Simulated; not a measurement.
Reactions of C3H6F2, SMILES `CC(F)CF`.

Program: an electronic-structure code. Geometries: PBE0-D4/def2-TZVP. ΔE: electronic, gas phase. CBS: MP2 limit from def2 TZ/QZ plus the TZ coupled-cluster correction, frozen cores. This one scheme is used for every species. No spin–orbit coupling; open shells (•) take unrestricted orbitals. def2 core potentials past Kr. For I, Sn outer-core shells are correlated without core-valence functions, which leaves a few kJ/mol of doubt a bond. One conformer a species, not always the lowest.

| reaction | CCSD(T)/CBS(def2) (eV) |
| --- | --- |
| `CC(F)CF` + HI → `CC(I)CF` + H–F | -0.41 |
| `CC(F)CF` + `F[C](F)F`• → `[CH2]C(F)CF`• + `FC(F)F` | ? |
| `CC(F)CF` + `C[NH][SnH2][OH]` → `C[N](C)[SnH2][OH]` + `FCCF` | 0.49 |
| `CC(F)CF` + `[SiH3]`• → `[CH2]C(F)CF`• + SiH₄ | 0.63 |

**Question.** Fill in the missing values. (Best estimate.)

**Answer.** The calculation gave: `CC(F)CF` + `F[C](F)F`• → `[CH2]C(F)CF`• + `FC(F)F`: -0.11 eV.

Largest T1 diagnostic: 0.015, for `[SiH3]`•.

Wall times of runs on species here: PBE0-D4/def2-TZVP vibrational analysis (9 runs), 1.2 s to 2 min each. They ran on 2 to 4 threads of AMD EPYC 7R13 or Arm Neoverse V2 (where recorded). Some shared hosts; development build.
